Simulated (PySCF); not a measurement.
B(H)(F)2(NH3) (BF₂H₄N), SMILES FBF.N (of its parts, which are bonded in the computed structure), neutral, multiplicity 1.

Geometry: r2SCAN-D4/def2-SVP.

Calculation: r2SCAN/def2-TZVPD (PySCF).

Gas-phase values at a fixed geometry.

The total energy is -281.82844 hartree and the point group comes out as Cs. The highest occupied level is -7.19 eV, the lowest empty level comes out as -0.49 eV and the orbital gap is 6.70 eV. The dipole moment is 5.69 D. The quadrupole, principal values (traceless, Buckingham form, about the centre of nuclear charge) comes out as -5.46, -1.94, 7.40 D·Å and the mean static polarisability comes out as 30.4 bohr³ (4.51 Å³). The polarisability, principal values comes out as 28.7, 29.9, 32.7 bohr³.
